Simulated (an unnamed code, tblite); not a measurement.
Cost and result up the ladder for (Me)2Ti(OSiH2)2O (C2H10O3Si2Ti) (18 atoms). Total charge 0; singlet. Geometry: PBE-D4/def2-SVP.

Cartesian coordinates in Å:
```
Ti -0.320 -0.648 -0.064
C -1.018 -1.799 1.512
C -0.684 -1.644 -1.845
O 1.440 -0.307 0.129
Si 2.292 1.140 0.287
O 1.189 2.405 0.230
Si -0.476 2.530 0.068
O -1.111 0.973 -0.067
H -2.117 -1.935 1.401
H -0.523 -2.794 1.467
H -0.810 -1.337 2.500
H -0.132 -2.610 -1.838
H -0.371 -1.055 -2.732
H -1.776 -1.850 -1.916
H 2.991 1.161 1.611
H 3.251 1.278 -0.855
H -0.789 3.302 -1.177
H -1.038 3.189 1.290
```

The unnamed code on 2 threads of AMD EPYC 7R13 on a shared host and a share (18 GiB) of an NVIDIA H100 80GB HBM3; xTB runs through tblite. Times are rough, summed over both states, and most runs start from the orbitals of an earlier one. PBE0-D4/def2-TZVP serves as the yardstick here, not as an exact answer. The other state is a triplet.

The xTB rows come from tblite.

xTB has no spin-polarisation term.

```
                            level  functions  wall time
                         GFN2-xTB         57          -
                         GFN1-xTB         67          -
                 PBE-D4/def2-TZVP        334       15 s
r2SCAN-D4/def2-TZVP (with forces)        334       22 s
                PBE0-D4/def2-TZVP        334       23 s
```

(1) Estimate what each level gives for the vertical triplet (eV).

## Answers

(1) 
```
                            level  vertical triplet (eV)  difference from PBE0-D4/def2-TZVP (eV)
                         GFN2-xTB                   2.94                                   -0.41
                         GFN1-xTB                   2.42                                   -0.93
                 PBE-D4/def2-TZVP                   3.46                                    0.11
r2SCAN-D4/def2-TZVP (with forces)                   3.48                                    0.13
                PBE0-D4/def2-TZVP                   3.35                                    0.00
```

Wall time of the runs with 18 atoms in the input: PBE-D4/def2-TZVP single point in the unnamed code (2 runs), 4.9 to 11 s each on one NVIDIA H100 GPU, with 2 threads; r2SCAN-D4/def2-TZVP single point in the unnamed code (2 runs), 9 to 13 s each on one NVIDIA H100 GPU, with 2 threads; PBE0-D4/def2-TZVP single point in the unnamed code (2 runs), 9 to 14 s each on one NVIDIA H100 GPU, with 2 threads. They ran on 2 threads of AMD EPYC 7R13, plus one NVIDIA H100 GPU. The machines and some GPUs were shared with other jobs. The unnamed code was a development build.
